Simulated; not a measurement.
Program: an electronic-structure code. Geometries: PBE0-D4/def2-TZVP. ΔE: electronic, gas phase. CCSD(T)/CBS adds triple-zeta CCSD(T) − MP2 to the extrapolated MP2 energy (def2 sets, frozen cores). This one scheme is used for every species. One conformer a species, not always the lowest.

Reaction (cleavage of the Si–B bond): `CB(F)[SiH3]` + `CO[SiH](O)Cl` → `CO[SiH](Cl)O[SiH3]` + `CBF`

| level | ΔE (kJ/mol) |
| --- | --- |
| SCS-MP2/def2-TZVPP | -142.5 |
| MP2/CBS(def2) | -139.9 |

What does CCSD(T)/CBS give? (Best estimate.)

Computed: -131.5 kJ/mol. The listed levels differ from it by -11.0, -8.4 kJ/mol.

Largest T1 diagnostic among the species: 0.013.

The D4 term adds −3.3 kJ/mol with B3LYP and −2.1 kJ/mol with PBE0; it sums over pairs of atoms, weighted by their polarisabilities, and B3LYP, whose exchange is more repulsive, gets the larger term. In def2-TZVPP, CCSD(T) changes the Hartree–Fock value by +26.5 kJ/mol (the triples alone add +3.6 kJ/mol) and MP2 changes it by +18.0 kJ/mol.

B3LYP here is the variant with VWN-RPA as its local correlation; programs differ in this.

CCSD(T)/CBS has its own doubt, a few kJ/mol and more with outer-core shells, so smaller differences from it don't rank the levels.

Wall-clock times of runs on species here (7 to 13 atoms): PBE0-D4/def2-TZVPP single point (4 runs), 1.7 to 11 s each on 2 threads, plus one NVIDIA H100 GPU for one of the runs; PBE0-D4/def2-TZVP vibrational analysis (2 runs), 48 s to 2.4 min each on 2 threads. The processor was AMD EPYC 7R13 (where recorded). Some hosts and some GPUs were shared, and the program was a development build.
